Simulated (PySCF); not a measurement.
# Si3GeH10O4

Si3GeH10O4 is a molecule, neutral, singlet. The structure, one conformer, was relaxed in the gas phase by PBE0-D3(BJ)/def2-SVP. No frequency run checks that it is a minimum.

SMILES: [OH][Ge]([O][SiH3])([O][SiH3])[O][SiH3]

Coordinates in Å:
```
Ge1    -1.048   -0.164    0.176
O2     -0.827   -0.002   -1.552
Si3     0.112    1.047   -2.455
O4     -0.601    1.361    0.906
Si5     0.421    1.721    2.182
O6      0.009   -1.390    0.821
Si7     0.939   -2.588    0.120
O8     -2.689   -0.633    0.533
H9      0.243    0.458   -3.817
H10     1.466    1.199   -1.841
H11    -0.539    2.386   -2.547
H12     1.829    1.356    1.842
H13     0.328    3.190    2.408
H14     0.006    0.991    3.416
H15     0.079   -3.575   -0.597
H16     1.907   -1.993   -0.851
H17     1.684   -3.265    1.217
H18    -3.337   -0.095    0.064
```

Shieldings: GIAO PBE0/pcSseg-1. Shifts are against computed references at the same level: H TMS (σ 31.27 ppm), Si TMS (σ 352.0 ppm). Core levels by delta-SCF with SCAN, pcX-2 on the ionised atom and pcseg-1 elsewhere, spin-free X2C (2p3/2 is the spin-free 2p value less a third of a first-order spin-orbit splitting); from the vacuum level, for chosen atoms.

(1) Give the shieldings and core levels atom by atom.

(2) Which of O2, O4, O6, O8 holds its core electrons tightest, and by how much against the loosest?

(3) By CAM-B3LYP/def2-SVPD (TDDFT singlets, Tamm-Dancoff triplets, ionisation by delta-SCF), where does absorption start, and what does vertical ionisation take?

Answers

(1) 
```csv
atoms,bonded to,σ (ppm),δ (ppm),core level (eV)
Ge1,4 O,1388.6,-,-
O2,1 Ge + 1 Si,290.4,-,1s 537.88
Si3,1 O + 3 H,382.6,-30.6,2p3/2 107.58
O4,1 Ge + 1 Si,288.0,-,1s 537.82
Si5,1 O + 3 H,382.0,-30.0,-
O6,1 Ge + 1 Si,296.7,-,1s 537.91
Si7,1 O + 3 H,382.5,-30.5,-
O8,1 Ge + 1 H,285.3,-,1s 538.74
H9 H10 H11,1 Si,26.22,5.04,-
H12 H13 H14,1 Si,26.21,5.05,-
H15 H16 H17,1 Si,26.17,5.10,-
H18,1 O,29.80,1.47,-
```

Values are those of this one static structure, with the three H of a rotating XH3 group averaged; atoms that internal rotation interchanges would show their mean in an NMR spectrum.

(2) O8 (bonded to 1 Ge + 1 H), by 0.92 eV over O4 (bonded to 1 Ge + 1 Si).

(3) The lowest singlet lies at 7.19 eV (f 0.002), the strongest of the first 6 at 7.56 eV (f 0.012), the lowest triplet at 6.82 eV; vertical ionisation takes 11.01 eV.

Shieldings and excitations lack spin-orbit coupling, which matters at and next to atoms heavier than Zn.

Run times: 3 timed runs behind this (inputs of 18 atoms) took 40 s to 10 min of wall time each, on one thread of Arm Neoverse V2. Of these: PBE0/pcSseg-1 NMR shielding, 40 s; TDDFT CAM-B3LYP/def2-SVPD, 10 min. The times give a sense of scale, and aren't a controlled comparison. The hosts were shared, so the times are rough.
